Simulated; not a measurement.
The geometry has D4h symmetry (within 0.05 Å) and had no frequency check at the DFT level, so a distortion to lower symmetry isn't ruled out.

B3LYP has the VWN-RPA correlation part, as in Gaussian. 

Cartesian coordinates (Å):
```xyz
57

Zn     0.0001    -0.0001    -0.0016
N      2.0071    -0.0004    -0.0007
N      2.4008     2.3998     0.0001
C      2.8001     1.1273     0.0001
C      2.7996    -1.1284    -0.0001
C      4.2059     0.7094     0.0014
C      4.2056    -0.7112     0.0013
C      5.4065     1.4329     0.0028
C      5.4059    -1.4351     0.0026
C      6.6068     0.7057     0.0041
C      6.6065    -0.7085     0.0040
H      5.3929     2.5324     0.0030
H      5.3918    -2.5347     0.0024
H      7.5675     1.2425     0.0054
H      7.5670    -1.2457     0.0050
N      0.0004     2.0071    -0.0006
N     -2.3998     2.4008    -0.0007
C     -1.1273     2.8001    -0.0006
C      1.1284     2.7996    -0.0004
C     -0.7094     4.2059    -0.0005
C      0.7112     4.2056    -0.0004
C     -1.4329     5.4065    -0.0005
C      1.4352     5.4059    -0.0003
C     -0.7057     6.6068    -0.0004
C      0.7085     6.6065    -0.0002
H     -2.5324     5.3930    -0.0004
H      2.5347     5.3918    -0.0004
H     -1.2425     7.5675    -0.0005
H      1.2457     7.5670    -0.0005
N     -2.0071     0.0005    -0.0019
N     -2.4008    -2.3997    -0.0026
C     -2.8001    -1.1273    -0.0023
C     -2.7997     1.1285    -0.0011
C     -4.2059    -0.7094    -0.0019
C     -4.2056     0.7112    -0.0010
C     -5.4065    -1.4329    -0.0020
C     -5.4059     1.4351    -0.0001
C     -6.6068    -0.7058    -0.0011
C     -6.6065     0.7085    -0.0002
H     -5.3928    -2.5324    -0.0027
H     -5.3919     2.5347     0.0006
H     -7.5675    -1.2426    -0.0012
H     -7.5670     1.2457     0.0005
N     -0.0004    -2.0071    -0.0021
N      2.3998    -2.4008    -0.0004
C      1.1273    -2.8001    -0.0012
C     -1.1285    -2.7996    -0.0022
C      0.7094    -4.2059    -0.0008
C     -0.7112    -4.2056    -0.0015
C      1.4329    -5.4065     0.0003
C     -1.4352    -5.4059    -0.0011
C      0.7057    -6.6068     0.0008
C     -0.7085    -6.6065     0.0000
H      2.5324    -5.3929     0.0010
H     -2.5347    -5.3918    -0.0016
H      1.2426    -7.5675     0.0017
H     -1.2457    -7.5670     0.0004
```
Charge 0, spin multiplicity 1.

What is the computed HOMO, LUMO, charge on the central atom (Mulliken), HOMO–LUMO gap and vertical ionisation energy (Delta-SCF) (B3LYP-D3(BJ)/def2-SVP // PBE-D3(BJ)/def2-SVP run with an electronic-structure code)?


The HOMO is -5.18 eV. The LUMO is -3.01 eV. The charge on the central atom (Mulliken) comes out as 0.77 e. The HOMO–LUMO gap is 2.18 eV and the vertical ionisation energy (Delta-SCF) is 6.24 eV.
